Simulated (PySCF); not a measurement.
**Simulated characterisation data**

Averaged over atoms made equivalent by symmetry, fast rotation or ring inversion, no solvent, relativity neglected, one computed conformer. NMR shieldings at PBE0/pcSseg-1/GIAO; B3LYP/pcJ-1 coupling constants; geometry from GFN2-xTB; PySCF.

References, each an isolated molecule treated in the same way: TMS for $^{1}$H (31.72 ppm), $^{13}$C (186.93 ppm). Multiplet labels drop J under 1 Hz and among equivalent protons, and merge close values. Unscaled 3J(H,H) run several per cent high. Where no couplings were computed, multiplicities follow the n + 1 count of equivalent neighbours, and m marks all less simple cases (inequivalent or close neighbours, rings, F or P nearby). Shifts are as computed. Against solution values, carbons near 30 ppm lie about +3 ppm off and those near 130 ppm about +5 ppm. Of 1211 compounds with measured shifts, 218 miss one by over three times the rms of a fit or turn the order of signals round; such compounds aren't used in these exercises.

**1.** `c1cnncn1`, C3H3N3. $^{1}$H NMR (600 MHz, computed): δ 10.13 (d, J = 2.4 Hz, 1H), 9.73 (t, J = 2.5 Hz, 1H), 8.72 (d, J = 2.6 Hz, 1H). $^{13}$C{$^{1}$H} NMR (computed): δ 164.0, 157.9, 153.5.

**2.** SMILES Cc1ccc2c(c1)CC2, C9H10. $^{1}$H NMR (600 MHz, computed): δ 7.33 (m, 1H), 7.25 (m, 1H), 7.20 (s, 1H), 3.23 (m, 2H), 3.22 (m, 2H), 2.48 (s, 3H). $^{13}$C{$^{1}$H} NMR (computed): δ 151.4, 147.7, 141.7, 132.4, 128.0, 127.4, 30.2, 30.1, 25.1.

Wall-clock times: PBE0/pcSseg-1 NMR shielding (2 runs, 9 to 19 atoms), 10 to 35 s each; B3LYP/pcJ-1 indirect spin-spin coupling (9 atoms), 30 s. They ran on one thread (processor not recorded). This isn't a like-for-like benchmark.
